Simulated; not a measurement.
Input (wB97X-V/def2-TZVPD):

Input:
```yaml
crystal:
  periodic: [false, false, false]
  atoms:
    - {symbol: N, position_ang: [-0.01619470, -0.00762807, -1.89004717]}
    - {symbol: H, position_ang: [0.92908906, 0.00565600, -2.25613820]}
    - {symbol: H, position_ang: [-0.50621993, 0.80488266, -2.24706549]}
    - {symbol: H, position_ang: [-0.48065327, -0.83775629, -2.24065501]}
    - {symbol: Cl, position_ang: [0.01014705, 0.00477949, 1.18424016]}
    - {symbol: H, position_ang: [-0.00135290, -0.00063725, -0.15789378]}
basis:
  gaussian:
    orbitals: def2-TZVPD
hamiltonian:
  xc: {name: wB97X-V}
output: {forces: true}
```

Output:

```
Functional definition: wB97X-V
integrals: 0.05 GiB planned
672 factors; their error is unknown
integrals: 0.08 GiB planned
237 factors; integrals over basis functions are off by at most 4.6e-5 eV
mean field: 0.45 GiB planned
mean field evaluation 1: about -14074.2688 eV, gradient 4.0e1 eV
mean field evaluation 2: about -14075.0754 eV, gradient 3.4e1 eV
mean field evaluation 4: about -14077.1138 eV, gradient 1.0e0 eV
mean field evaluation 8: about -14077.1308 eV, gradient 3.3e-1 eV
mean field evaluation 16: about -14077.1309 eV, gradient 1.8e-5 eV
mean field -14077.13089042 eV, -517.3250184009 hartree, gradient 1.8e-5 eV, S^2 0.000000; 0 other end points of the search recorded, 0 dependent functions left out
the calculation of the forces begins
reference -14077.13088776 eV, -517.3250183030 hartree; 14, 14 occupied and 105, 105 virtual orbitals, 672 factors
Total energy: -14077.13088776 eV, -517.3250183030 hartree
Atom 0 at    -0.016195    -0.007628    -1.890047 Å, force     0.000447     0.000249     0.061903 eV/Å
Atom 1 at     0.929089     0.005656    -2.256138 Å, force     0.013447     0.000113    -0.024733 eV/Å
Atom 2 at    -0.506220     0.804883    -2.247065 Å, force    -0.007187     0.011584    -0.024607 eV/Å
Atom 3 at    -0.480653    -0.837756    -2.240655 Å, force    -0.006820    -0.011993    -0.024515 eV/Å
Atom 4 at     0.010147     0.004779     1.184240 Å, force    -0.001459    -0.000691    -0.171272 eV/Å
Atom 5 at    -0.001353    -0.000637    -0.157894 Å, force     0.001571     0.000739     0.183223 eV/Å
Dipole moment:    -0.008285    -0.003902    -0.966815 e Å
```
